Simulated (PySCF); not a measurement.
C5H8NOP.
Geometry (GFN2-xTB, Å), atoms numbered from 1 in this order:
```
atom  x, y, z in Å
C1    -2.1235   -0.2974    0.5236
C2    -0.9531    0.2941    0.3312
C3    -0.7310    1.5839   -0.3822
P4     0.4952   -0.5565    1.0215
O5     0.2178   -1.6151    1.9902
C6     1.4906   -1.2167   -0.3979
C7     1.9787   -0.2100   -1.2854
N8     2.3654    0.6057   -1.9876
H9    -2.1801   -1.2221    1.0757
H10   -3.0503    0.1149    0.1583
H11   -1.6745    1.9981   -0.7298
H12   -0.2558    2.3017    0.2859
H13   -0.0688    1.4456   -1.2360
H14    1.3048    0.4759    1.5013
H15    2.3255   -1.7646    0.0522
H16    0.8514   -1.9286   -0.9325
```

Vertical excitations from PySCF (density fitting, frozen core in the response, grid level 2 and gas phase unless stated; continuum runs use non-equilibrium linear response for the excitations) on a GFN2-xTB geometry. Reference run:

```json
{"settings": "B3LYP/def2-SVPD, full TDDFT, 8 singlets", "S1, eV (f)": "5.79 (0.002)", "S2, eV (f)": "6.01 (0.013)", "S3, eV (f)": "6.79 (0.287)", "S4, eV (f)": "6.96 (0.036)", "S5, eV (f)": "7.02 (0.034)", "S6, eV (f)": "7.13 (0.002)", "T1, eV (Tamm–Dancoff)": "4.29", "mean α (au)": "88.5"}
```

Task: What do these settings give: PBE0/def2-SVP, level shift 0.2 Eh, full TDDFT, 6 singlets?

Result: 
```json
{"settings": "PBE0/def2-SVP, level shift 0.2 Eh, full TDDFT, 6 singlets", "S1, eV (f)": "5.92 (0.003)", "S2, eV (f)": "6.17 (0.012)", "S3, eV (f)": "7.14 (0.348)", "S4, eV (f)": "7.22 (0.033)", "S5, eV (f)": "7.27 (0.035)", "S6, eV (f)": "7.42 (0.002)", "T1, eV (Tamm–Dancoff)": "4.22", "mean α (au)": "75.5"}
```

S1 moves by +0.13 eV; functional and basis change together, so the shift can't be laid on one. States are counted by energy in each run and needn't keep their character from row to row.

Task: Give the leading configurations of S1 (H = HOMO, L = LUMO) and the HOMO–LUMO gap of each run.

Result: 
```json
{"settings": "B3LYP/def2-SVPD, full TDDFT, 8 singlets", "S1 configurations (weight)": "H→L 0.68, H−2→L 0.18, H−1→L 0.13", "S1 (eV)": "5.79", "orbital gap (eV)": "6.81", "S1 − gap (eV)": "-1.02"}
{"settings": "PBE0/def2-SVP, level shift 0.2 Eh, full TDDFT, 6 singlets", "S1 configurations (weight)": "H→L 0.81, H−2→L 0.12", "S1 (eV)": "5.92", "orbital gap (eV)": "7.28", "S1 − gap (eV)": "-1.36"}
```

One conformer stands for the species.

Wall-clock times with 16 atoms in the input: TDDFT PBE0/def2-SVP, 41 s on one thread of Intel Xeon Platinum 8259CL; TDDFT B3LYP/def2-SVPD, 49 s on one thread (processor not recorded). This isn't a like-for-like benchmark. Some hosts were shared with other jobs, which can slow a run.
